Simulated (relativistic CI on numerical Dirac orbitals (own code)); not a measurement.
## Calculated levels, Lv69+

Method of calculation: Dirac-Coulomb-Breit CI, separate exchange-only KLI orbitals for each configuration, model QED, unscaled Slater integrals (own radial code, finite nucleus).

Configurations in the expansion (outside the closed core [Ar] 3d10): 4s2.4p6.4d10.4f, 4s2.4p6.4d9.4f2, 4s2.4p5.4d10.4f2, 4s2.4p6.4d10.5s, 4s2.4p6.4d10.5p, 4s2.4p6.4d9.4f.5s, 4s.4p6.4d10.4f2, 4s2.4p6.4d10.5d, 4s2.4p6.4d9.4f.5p, 4s2.4p6.4d10.5f, 4s2.4p6.4d10.5g, 4s2.4p5.4d10.4f.5s, 4s2.4p6.4d10.6s, 4s2.4p6.4d9.4f.5f, 4s2.4p6.4d10.6p, 4s2.4p6.4d10.6d, 4s2.4p6.4d10.6f, 4s.4p6.4d10.5s2, 4s2.4p5.4d10.4f.5d, 4s2.4p6.4d10.7s. Double excitations out of closed p, d and f shells are left out; levels of such configurations are missing from the list, as are those of other unlisted configurations, and high levels can miss mixing partners.

The lowest level is 4s2.4p6.4d10.4f 2F°_5/2, with 100 % of that term; Hund's rules for 4s2.4p6.4d10.4f give 2F° with J = 5/2, in agreement.

| No. | Configuration | Term | J | E (10³ cm⁻¹) | % | Next component (%) | Lifetime (s) |
| --- | --- | --- | --- | --- | --- | --- | --- |
| 1 | 4s2.4p6.4d10.4f | 2F° | 5/2 | 0.0 | 100 |  |  |
| 2 | 4s2.4p6.4d10.4f | 2F° | 7/2 | 454.8 | 100 |  | 9.32e-07 |
| 3 | 4d9.4f2(3H) | 4G | 5/2 | 3262.8 | 33 | 32 4F | 4.27e-10 |
| 4 | 4d9.4f2(3H) | 4F | 3/2 | 3270.8 | 82 | 14 2D | 5.92e-11 |
| 5 | 4d9.4f2(3H) | 4G | 7/2 | 3303.9 | 33 | 24 2F | 6.95e-11 |
| 6 | 4d9.4f2(3H) | 2K | 13/2 | 3316.5 | 44 | 30 4K | 1.75e+01 |
| 7 | 4d9.4f2(3H) | 4H | 9/2 | 3342.1 | 30 | 24 2G | 1.76e-08 |
| 8 | 4d9.4f2(3H) | 4I | 11/2 | 3360.5 | 30 | 30 2I | 1.49e-03 |
| 9 | 4d9.4f2(1D) | 2D | 5/2 | 3363.0 | 26 | 23 4F | 1.47e-10 |
| 10 | 4d9.4f2(3F) | 4G | 7/2 | 3403.9 | 28 | 26 2F | 1.08e-08 |
| 11 | 4d9.4f2(3F) | 4D | 3/2 | 3406.6 | 31 | 21 2P | 9.23e-09 |
| 12 | 4d9.4f2(3F) | 4P | 1/2 | 3435.8 | 51 | 19 4D | 1.18e-04 |
| 13 | 4d9.4f2(3F) | 2H | 9/2 | 3439.2 | 30 | 28 2G | 1.84e-08 |
| 14 | 4d9.4f2(1S) | 2D | 5/2 | 3573.9 | 34 | 18 4D | 2.57e-09 |
| 15 | 4d9.4f2(3H) | 4F | 7/2 | 3701.1 | 40 | 24 4D | 1.61e-07 |
| 16 | 4d9.4f2(3H) | 4K | 15/2 | 3733.4 | 69 | 26 2K | 6.61e-07 |
| 17 | 4d9.4f2(3F) | 4G | 9/2 | 3740.9 | 41 | 38 4F | 4.45e-11 |
| 18 | 4d9.4f2(3H) | 4F | 5/2 | 3746.7 | 48 | 36 2F | 3.50e-11 |
| 19 | 4d9.4f2(3F) | 4H | 11/2 | 3762.4 | 51 | 28 4G | 9.14e-07 |
| 20 | 4d9.4f2(1I) | 2G | 7/2 | 3771.8 | 39 | 31 4D | 6.11e-11 |
| 21 | 4d9.4f2(3F) | 4H | 13/2 | 3775.7 | 35 | 35 2I | 1.45e-06 |
| 22 | 4d9.4f2(3H) | 2H | 9/2 | 3797.3 | 46 | 31 2G | 1.25e-09 |
| 23 | 4d9.4f2(1I) | 2L | 17/2 | 3800.7 | 77 | 23 4K | 5.77e-04 |
| 24 | 4d9.4f2(3F) | 4D | 5/2 | 3805.0 | 32 | 31 2F | 1.50e-10 |
| 25 | 4d9.4f2(3H) | 4I | 13/2 | 3805.9 | 41 | 27 2K | 6.42e-07 |
| 26 | 4d9.4f2(1G) | 2H | 11/2 | 3813.5 | 36 | 27 2I | 1.02e-06 |
| 27 | 4d9.4f2(1G) | 2D | 3/2 | 3815.6 | 53 | 19 2P | 1.41e-10 |
| 28 | 4d9.4f2(3H) | 4G | 9/2 | 3816.6 | 53 | 21 2H | 1.87e-09 |
| 29 | 4d9.4f2(3F) | 4F | 7/2 | 3817.5 | 26 | 25 2G | 1.37e-10 |
| 30 | 4d9.4f2(3F) | 2P | 1/2 | 3833.3 | 45 | 44 4D | 4.43e-07 |

Energies count from the lowest computed level; ° marks odd parity; lifetimes are radiative, by E1, M1, E2, M2, E3 decay to levels of this space only. Percentages are summed over parent terms; the parents shown are those of the largest component, closed shells are left out there.

The mean weight of the leading LS term, summed over parents, in these 30 levels is 46 %, and that of the leading jj configuration (from the same eigenvectors) 99 %, so jj coupling describes them better and the LS labels are nominal.

At this charge energies of transitions that change n are usually good to better than 1 %, and those within a shell (Δn = 0) to a few per cent.

LS names give the leading component of a level, which can be under half, so a name can repeat, a term be missing and a line seem to break the LS rules.

Run time: the run behind this took 1.9 s (wall time) on one thread of Arm Neoverse V1. The host was shared with other jobs.
